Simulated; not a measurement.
Reaction (substitution at a C–Si bond): `N=C[SiH](N)N` + `BO` → `BOC=N` + `N[SiH2]N`

Program: an electronic-structure code. Geometries: PBE0-D4/def2-TZVP. ΔE: electronic, gas phase. CBS: MP2 limit from def2 TZ/QZ plus the TZ coupled-cluster correction, frozen cores. This one scheme is used for every species. DFT in def2-TZVPP. Each species was taken in one conformer, which may not be the lowest.

`N=C[SiH](N)N`:

Z-matrix (Å, degrees):
```
Si
C 1 1.897
N 1 1.696 2 102.0
N 1 1.707 2 115.1 3 121.5
H 1 1.494 2 106.9 3 -124.7
N 2 1.272 1 119.6 3 8.0
H 2 1.103 1 119.0 3 -172.4
H 3 1.004 1 125.2 2 -172.1
H 3 1.009 1 117.4 2 -13.4
H 4 1.006 1 123.1 2 -66.0
H 4 1.005 1 122.4 2 99.6
H 6 1.022 2 112.1 1 179.7
```

`BO`:

Z-matrix (Å, degrees):
```
B
O 1 1.348
H 1 1.196 2 116.8
H 1 1.202 2 120.7 3 -180.0
H 2 0.961 1 113.5 3 180.0
```

`BOC=N`:

Cartesian coordinates in Å:
```
B -0.474 -0.668 -1.250
O -0.840 0.207 -0.272
C 0.004 0.625 0.703
N 0.818 -0.153 1.251
H 0.674 -0.960 -1.395
H -1.360 -1.059 -1.947
H -0.170 1.676 0.942
H 1.348 0.333 1.968
```

`N[SiH2]N`:

```xyz
9

N    -1.323   -0.331    0.519
Si    0.369   -0.309    0.268
N     0.722    0.835   -0.954
H    -1.828    0.498    0.783
H    -1.783   -1.170    0.831
H     0.696   -1.737   -0.022
H     1.221    0.130    1.412
H     1.603    1.320   -0.961
H     0.322    0.764   -1.875
```

```tsv
species	PBE0 energy (Eh)
`N=C[SiH](N)N`	-495.84399
`BO`	-101.82824
`BOC=N`	-195.19215
`N[SiH2]N`	-402.47024
```

Q: Work out ΔE.

A: ΔE = (-195.19215) + (-402.47024) − (-495.84399) − (-101.82824) = 0.00984 Eh = +25.8 kJ/mol. CCSD(T)/CBS gives +35.8 kJ/mol.

Largest T1 diagnostic among the species: 0.015.

In def2-TZVPP, CCSD(T) changes the Hartree–Fock value by +17.4 kJ/mol (the triples alone add +1.1 kJ/mol) and MP2 changes it by +18.5 kJ/mol. The D4 term adds +5.2 kJ/mol with B3LYP and +3.0 kJ/mol with PBE0; it sums over pairs of atoms, weighted by their polarisabilities, and B3LYP, whose exchange is more repulsive, gets the larger term.

B3LYP here is the variant with VWN-RPA as its local correlation; programs differ in this.

Wall-clock times of runs on species here (5 to 12 atoms): PBE0-D4/def2-TZVPP single point (4 runs), 0.65 to 3.1 s each on 2 to 4 threads; PBE0-D4/def2-TZVP relaxation (4 runs), 3.9 to 55 s each on 2 to 4 threads; CCSD(T)/def2-TZVPP single point (4 runs), 2.5 s to 3.1 min each on 2 to 4 threads, plus one NVIDIA H100 GPU for one of the runs; PBE0-D4/def2-TZVP vibrational analysis (3 runs), 13 to 77 s each on 2 threads. They ran on AMD EPYC 7R13 or Arm Neoverse V1 (where recorded). Some hosts and some GPUs were shared, and the program was a development build.
